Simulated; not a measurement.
Input file:

```yaml
crystal:
  periodic: [false, false, false]
  atoms:
    - { symbol: Mo, position_ang: [0.0, 0.0, 0.0] }
    - { symbol: F, position_ang: [0.0, 0.0, 2.12] }
    - { symbol: Cl, position_ang: [2.31, 0.0, 0.0] }
    - { symbol: Cl, position_ang: [0.0, 2.31, 0.0] }
    - { symbol: Cl, position_ang: [-2.31, 0.0, 0.0] }
    - { symbol: Cl, position_ang: [0.0, -2.31, 0.0] }
    - { symbol: Cl, position_ang: [0.0, 0.0, -2.31] }
    - { symbol: Br, position_ang: [1.8335, 1.9101, 0.8797] }
    - { symbol: H, position_ang: [0.8422, 0.8774, 2.0448] }
basis:
  gaussian: { orbitals: def2-SVP }
hamiltonian:
  xc: pbe
relax:
  f_tol: 0.15
  max_steps: 25
  restrain:
    - { distance: [0, 7], at: 3.69, k: 30.0 }
    - { distance: [8, 1], at: 2.12, k: 30.0 }
    - { distance: [0, 1], at: 1.77, k: 30.0 }
    - { distance: [8, 7], at: 1.55, k: 30.0 }
```

Command:

```bash
$ dft run input.yaml --threads 4 --pin off --max-ram 5120MiB --backend cpu --events-out ev --progress --plain --runs-dir out
```

Hardware: 4 threads of Arm Neoverse V2, with other jobs on the host.

**Question.** Roughly how long does this run take, and how much memory?

**Answer.** 60 s, with a peak of 0.37 GiB, for 12 ionic steps.
